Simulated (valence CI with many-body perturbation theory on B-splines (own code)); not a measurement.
# Hyperfine factors and g values of Cm LXXXIX

Calculated by valence CI with perturbative core correlation (CI+MBPT): six valence electrons over a frozen Dirac-Fock core [He], a basis of 9 s, 9 p, 8 d, 6 f, 3 g, 1 h functions for each j, with the one-electron correlation potential Σ1 (screened to all orders), the two-electron term Σ2, the three-electron term Σ3, Breit, model QED; selected single and double excitations, second order for the rest, scaled by the run's own slope (own B-spline code, finite nucleus).

No measured spectrum was set against this ion. As an estimate, large intervals hold to a few tenths of a per cent, small ones and those within an open d or f shell to about a per cent. Among the levels kept, up to 1800 cm⁻¹ of a level comes from second order outside the variational space, and about a tenth of that is noise between levels of different J, which matters for small intervals.

A/g_I is the dipole constant over the nuclear g factor μ/I (μ in nuclear magnetons, uniformly magnetised nucleus), B/Q the quadrupole constant per barn. Both hold the static response of the core; the bare values leave it out. Large factors of s and p1/2 electrons are usually good to 5 to 10 %; those of open d and f shells near neutrality can be off by tens of per cent, and small factors of p3/2, d and f electrons come from cancelling terms and can be off by a factor of two or in sign, in half-filled shells by more. B is blank for J = 1/2, where it vanishes, and for nearly pure S terms. Energies count from the lowest level. Levels with J = 0 are left out.

Levels are named by their leading jj configuration (3d3/2^4 stands for four electrons in 3d with j = 3/2), which in mixed levels can hold well under half, so a name can repeat and another be missing. Letters in brackets count levels of one name in rising energy.

```csv
Level,E (Ry),g,A/g_I (MHz),A/g_I bare,B/Q (MHz/b),B/Q bare
(2s^2 2p1/2^2 2p3/2^2) J=2,0.0,1.275,1940000,1980000,104000,104000
(2s^2 2p1/2 2p3/2^3) J=1,358.7,1.447,-5440000,-5370000,-2040000,-2040000
(2s^2 2p1/2 2p3/2^3) J=2,359.9,1.095,9360000,9360000,-4180000,-4190000
(2s 2p1/2^2 2p3/2^3) J=2,404.6,1.433,2.36e+07,2.34e+07,-4060000,-4060000
(2s 2p1/2^2 2p3/2^3) J=1,413.8,1.120,-1.98e+07,-1.95e+07,-1860000,-1860000
(2s 2p1/2 2p3/2^4) J=1,768.3,1.235,6.03e+07,5.98e+07,-166000,-166000
(2s^2 2p1/2^2 2p3/2 3s) J=2,1058.0,1.450,7810000,7790000,4050000,4060000
(2s^2 2p1/2^2 2p3/2 3s) J=1,1059.0,1.104,-3900000,-3810000,2040000,2040000
(2s^2 2p1/2^2 2p3/2 3p1/2) J=2,1071.9,1.117,3840000,3860000,4020000,4020000
(2s^2 2p1/2^2 2p3/2 3p1/2) J=1,1071.9,1.436,68600,122000,2020000,2020000
(2s^2 2p1/2^2 2p3/2 3p3/2) J=3,1175.3,1.293,1270000,1300000,5330000,5340000
(2s^2 2p1/2^2 2p3/2 3p3/2) J=1,1175.5,1.297,1270000,1290000,-2120000,-2130000
(2s^2 2p1/2^2 2p3/2 3p3/2) J=2,1178.5,1.290,1270000,1300000,46900,46900
(2s^2 2p1/2^2 2p3/2 3d3/2) J=2,1187.6,1.016,1150000,1160000,643,663
(2s^2 2p1/2^2 2p3/2 3d3/2) J=3,1188.3,1.032,1140000,1160000,4260000,4270000
(2s^2 2p1/2^2 2p3/2 3d3/2) J=1,1188.8,1.035,1140000,1160000,-1710000,-1710000
(2s^2 2p1/2^2 2p3/2 3d5/2) J=4,1210.8,1.214,804000,818000,4270000,4280000
(2s^2 2p1/2^2 2p3/2 3d5/2) J=2,1212.0,1.194,266000,269000,-2820000,-2830000
(2s^2 2p1/2^2 2p3/2 3d5/2) J=3,1213.4,1.197,655000,666000,-836000,-836000
(2s^2 2p1/2^2 2p3/2 3d5/2) J=1,1214.9,1.092,-1270000,-1300000,469000,470000
(2s^2 2p1/2 2p3/2^2 3s) J=2 [a],1415.9,1.555,2790000,2790000,148000,148000
(2s^2 2p1/2 2p3/2^2 3s) J=1 [a],1417.1,1.273,-1.13e+07,-1.12e+07,38600,38600
(2s^2 2p1/2 2p3/2^2 3s) J=3,1417.4,1.271,1.08e+07,1.08e+07,-7840,-7860
(2s^2 2p1/2 2p3/2^2 3s) J=2 [b],1418.5,0.988,5600000,5640000,-40600,-40700
(2s^2 2p1/2 2p3/2^2 3s) J=1 [b],1424.1,1.269,2.86e+07,2.85e+07,-20200,-20300
(2s^2 2p1/2 2p3/2^2 3p1/2) J=1 [a],1429.2,1.609,-7360000,-7270000,57900,57900
(2s^2 2p1/2 2p3/2^2 3p1/2) J=2 [a],1429.7,1.165,4010000,4030000,9020,9030
(2s^2 2p1/2 2p3/2^2 3p1/2) J=3,1430.6,1.049,8190000,8200000,-30200,-30300
(2s^2 2p1/2 2p3/2^2 3p1/2) J=2 [b],1436.0,1.269,3060000,3100000,89600,89700
(2s^2 2p1/2 2p3/2^2 3p1/2) J=1 [b],1436.8,0.600,2.06e+07,2.06e+07,-4620,-4630
(2s 2p1/2^2 2p3/2^2 3s) J=3,1455.7,1.498,2.03e+07,2.02e+07,273000,273000
(2s 2p1/2^2 2p3/2^2 3s) J=2 [a],1459.1,1.331,2.01e+07,2.00e+07,139000,139000
```

Time and hardware: the calculation behind this needed 5.5 min on one thread of Intel Xeon at 2.3 GHz. The host was shared, so the time is rough.
